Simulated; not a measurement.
Pd IV, configuration [Kr] 4d7.

Calculated with a radial shooting solver on a logarithmic mesh with Libxc functionals: scalar-relativistic Kohn-Sham, Wu-Cohen GGA, spin-polarised, spherical densities, point nucleus; open shells are filled with parallel spins first (spin-orbit coupling, left out, can overturn this in heavy ions).

Energy parts (hartree):
part                        energy
total                  -5042.90841
kinetic                 5230.92212
electron-nucleus      -12122.71038
Hartree                 1990.81513
exchange-correlation    -141.93528

Orbitals (lengths in bohr, moments of r in powers of bohr; <r^-3> diverges for s and p1/2):
| orbital | occ. | eigenvalue (hartree) | <r> | <r^-3> | <1/r> |
|---|---|---|---|---|---|
| 1s down | 1 | -889.4916 | 0.03186 | - | 48.23 |
| 1s up | 1 | -889.4916 | 0.03186 | - | 48.23 |
| 2s up | 1 | -131.1882 | 0.1384 | - | 10.94 |
| 2s down | 1 | -131.1673 | 0.1384 | - | 10.94 |
| 2p up | 3 | -117.7998 | 0.1206 | 3504 | 10.58 |
| 2p down | 3 | -117.7838 | 0.1206 | 3505 | 10.58 |
| 3s up | 1 | -24.89892 | 0.3795 | - | 3.826 |
| 3s down | 1 | -24.88724 | 0.3794 | - | 3.826 |
| 3p up | 3 | -20.49911 | 0.3788 | 618.4 | 3.645 |
| 3p down | 3 | -20.48608 | 0.3788 | 618.2 | 3.645 |
| 3d up | 5 | -13.50494 | 0.3577 | 84.17 | 3.419 |
| 3d down | 5 | -13.48570 | 0.3576 | 84.15 | 3.419 |
| 4s up | 1 | -4.66897 | 0.9384 | - | 1.467 |
| 4s down | 1 | -4.58322 | 0.9366 | - | 1.471 |
| 4p up | 3 | -3.39836 | 1.024 | 102.5 | 1.322 |
| 4p down | 3 | -3.30928 | 1.023 | 103.2 | 1.325 |
| 4d up | 5 | -1.56863 | 1.300 | 8.958 | 1.018 |
| 4d down | 2 | -1.48030 | 1.310 | 8.915 | 1.014 |

The highest occupied level is 4d down at -40.281 eV. The density falls to 0.001 e/bohr^3 at r = 3.12 bohr. For comparison, the ionisation energy in NIST's Atomic Spectra Database is 46 eV (theoretical). In exact Kohn-Sham theory the highest level is minus the ionisation energy, but local and semilocal functionals leave it too shallow, through self-interaction and a potential that decays too fast; potentials with the right tail come closer.

Run on one thread of a shared host, so times are rough (Arm Neoverse N1): 0.27 s of CPU time, 0.27 s wall, 15 iterations on 2476 mesh points.
